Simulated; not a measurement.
CH₆AlBSi (`C[SiH]1[BH][AlH]1`) at its PBE0-D4/def2-TZVP geometry, where that method's forces vanish. Total charge 0; spin multiplicity 1.

```csv
atom,x (Å),y (Å),z (Å)
C1,-0.551,0.460,-1.122
Si2,1.094,0.145,-0.210
B3,1.108,-1.054,1.208
Al4,-0.781,-0.532,1.471
H5,-0.689,1.526,-1.319
H6,-0.522,-0.066,-2.080
H7,-1.480,0.107,-0.645
H8,2.145,0.895,-0.958
H9,1.957,-1.419,1.954
H10,-2.280,-0.063,1.700
```

For each bond, give half the difference of the two atoms' forces along it (eV/Å; positive pushes the atoms apart) under PBE-D4, r2SCAN-D4, B3LYP-D4, ωB97M-V in def2-TZVPP. (Estimate.)

Computed: 
```
   bond  length (Å)  PBE-D4  r2SCAN-D4  B3LYP-D4  ωB97M-V
 C1–Si2       1.907    0.00       0.03      0.16     0.14
  C1–H5       1.092    0.10      -0.02     -0.05    -0.05
  C1–H6       1.094    0.12      -0.01     -0.07    -0.07
  C1–H7       1.103    0.11      -0.03     -0.08    -0.07
 Si2–B3       1.857    0.05       0.05      0.05    -0.10
Si2–Al4       2.607    0.04       0.00      0.25     0.11
 Si2–H8       1.493    0.07       0.00     -0.15    -0.13
 B3–Al4       1.977    0.02       0.02      0.11     0.02
  B3–H9       1.188    0.02      -0.06     -0.11    -0.03
Al4–H10       1.588    0.08      -0.01     -0.13    -0.14
```

B3LYP here is the variant with VWN-RPA as its local correlation; programs differ in this.

Wall times of runs on this molecule (10 atoms): PBE-D4/def2-TZVPP single point, 4.3 s; PBE0-D4/def2-TZVPP single point, 4.9 s; r2SCAN-D4/def2-TZVPP single point, 8.5 s; B97M-V/def2-TZVPP single point, 16 s; PBE0-D4/def2-TZVP relaxation, 48 s; PBE0-D4/def2-TZVP vibrational analysis, 3 min. They ran on 2 threads of Arm Neoverse V1. The hosts were shared with other jobs. The program was a development build.
